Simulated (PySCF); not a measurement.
# What settings do to a single point of [Yb2Cl3]+

The sound run of [Yb2Cl3]+ (singlet in the valence; each metal's 4f electrons, 14 of them, lie in its core potential, out of spins and levels) uses PySCF 2.14.0, RKS TPSS, Yb lcecp-0-SVP with ECP60, Cl def2-SVP; non-relativistic Hamiltonian with scalar-relativistic core potentials where named; density fitting; no spin-orbit coupling, grid (50, 194), threshold 1e-8 Eh and 55 cycles, at the relaxed geometry:

```xyz
5

Yb    0.0000    0.0000    2.7695
Yb    0.0000    0.0000   -2.7695
Cl    0.0000    0.0000    0.0000
Cl    0.0000    0.0000    5.2794
Cl    0.0000    0.0000   -5.2794
```

There Yb1 has a Mulliken charge of 0.99 e and the dipole about the centre of mass is 0.00 D. Each run below changes one thing and starts from free metal ions and neutral atoms unless it says otherwise; with 55 cycles, smearing, a level shift and second-order steps follow where DIIS fails, and their cycles count. Energy shifts count from the sound run. On f atoms grids over 110 angular points are at least (60, 302).

```
         change    outcome  cycles  energy shift (eV)  largest force component (eV/Å)  charge on Yb1 (e)  dipole about the centre of mass (D)
  grid (30, 86)  converged      11              -0.21                            0.26               0.99                                 0.00
threshold 0.001  converged       8             0.0015                            0.03               0.99                                 0.00
```

Problem. One further run converged with energy shift (eV) 1.13, largest force component (eV/Å) 2.01, charge on Yb1 (e) 1.04, dipole about the centre of mass (D) 0.00. Which change was it?
A. spin (2S) set to 12, limit 84 cycles
B. all coordinates × 1.12
C. start from a density of up to 30 smeared cycles (not counted)

Solution. B.

Problem. And the other changes listed?

Solution. 
| change | outcome | cycles | energy shift (eV) | largest force component (eV/Å) | charge on Yb1 (e) | dipole about the centre of mass (D) |
| --- | --- | --- | --- | --- | --- | --- |
| start from a density of up to 30 smeared cycles (not counted) | converged | 7 | 0.0000 | 0.00 | 0.99 | 0.00 |
| spin (2S) set to 12, limit 84 cycles | converged | 47 | 49.10 | 4.49 | -1.04 | 0.04 |

Unsound on purpose, so not properties of the compound: spin (2S) set to 12, limit 84 cycles.

Forces carry noise of the integration grid, about 0.01 to 0.03 eV/Å.

No frequency check is given that shows the relaxed geometry to be a minimum. An lcecp potential fixes the number of 4f electrons, so in runs with it no electron can move into or out of that shell.

Timing: 7 timed runs behind this (inputs of 5 atoms) took 8 to 52 s of wall time each (median 12 s), on 2 threads of Arm Neoverse V1. The hosts were shared with other jobs.
